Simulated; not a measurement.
Compare A (`NC(N)([SiH3])S`) with its isomer B (`C[Si](N)(N)S`).

Computed with an electronic-structure code on PBE0-D4/def2-TZVP structures; ΔE is electronic, products minus reactants. CBS: MP2 limit from def2 TZ/QZ plus the TZ coupled-cluster correction, frozen cores. DFT in def2-TZVPP. B3LYP here is the variant with VWN-RPA as its local correlation; programs differ in this. Each species was taken in one conformer, which may not be the lowest.

A:

```xyz
13

N    -0.067   -1.652    0.016
C     0.013   -0.238    0.241
N     1.166    0.051    1.031
Si    0.106    0.655   -1.437
S    -1.624    0.303    1.057
H    -0.888   -1.898   -0.523
H    -0.099   -2.168    0.889
H     1.277    1.046    1.177
H     1.103   -0.384    1.947
H    -1.050    0.219   -2.260
H     1.377    0.337   -2.137
H     0.030    2.119   -1.186
H    -1.345    1.611    1.187
```

B:

```xyz
13

C    -0.0373   -1.3283    0.8333
Si    0.0796    0.2198   -0.2007
N    -1.4738    0.9399   -0.1580
N     1.1588    1.4537    0.2741
S     0.8950   -0.3313   -2.1233
H    -0.7503   -2.0428    0.4120
H    -0.3648   -1.0814    1.8467
H     0.9343   -1.8223    0.8966
H    -1.6506    1.7641   -0.7108
H    -2.2914    0.3527   -0.1196
H     2.1479    1.3883    0.1071
H     0.9295    2.0750    1.0314
H     0.4232   -1.5875   -2.0890
```

Q: Which isomer does CCSD(T)/CBS put lower? Give the gap. (An estimate is asked.)

A: The calculation gave: B, by 387.2 kJ/mol.

Q: Give E(B) − E(A) in kJ/mol with B2PLYP, HF/def2-TZVPP, r2SCAN-D4, CCSD/def2-TZVPP, PBE0-D4, B3LYP-D4, MP2/def2-TZVPP. (An estimate is asked.)

A: The calculation gave: B2PLYP -385.0, HF/def2-TZVPP -399.7, r2SCAN-D4 -383.8, CCSD/def2-TZVPP -386.1, PBE0-D4 -375.3, B3LYP-D4 -376.5, MP2/def2-TZVPP -392.5. None reverses the order clearly.

Largest T1 diagnostic: 0.012.

In def2-TZVPP, CCSD(T) changes the Hartree–Fock value by +19.8 kJ/mol (the triples alone add +6.2 kJ/mol) and MP2 changes it by +7.2 kJ/mol. From PBE to PBE0 (25 % exact exchange), in def2-TZVPP and without D4, E(B) − E(A) moves by −16.1 kJ/mol.

Wall times of runs on species here (13 atoms): PBE0-D4/def2-TZVPP single point (2 runs), 3.2 to 4.3 s each; r2SCAN-D4/def2-TZVPP single point (2 runs), 4.8 to 7 s each; B3LYP-D4/def2-TZVPP single point (2 runs), 5 to 7 s each; PBE0-D4/def2-TZVP relaxation (2 runs), 34 to 43 s each; CCSD(T)/def2-TZVPP single point (2 runs), 3.3 to 5.2 min each; PBE0-D4/def2-TZVP vibrational analysis, 4.3 min. They ran on 4 threads of Arm Neoverse V1 or Arm Neoverse V2 (where recorded). Some hosts were shared, and the program was a development build.
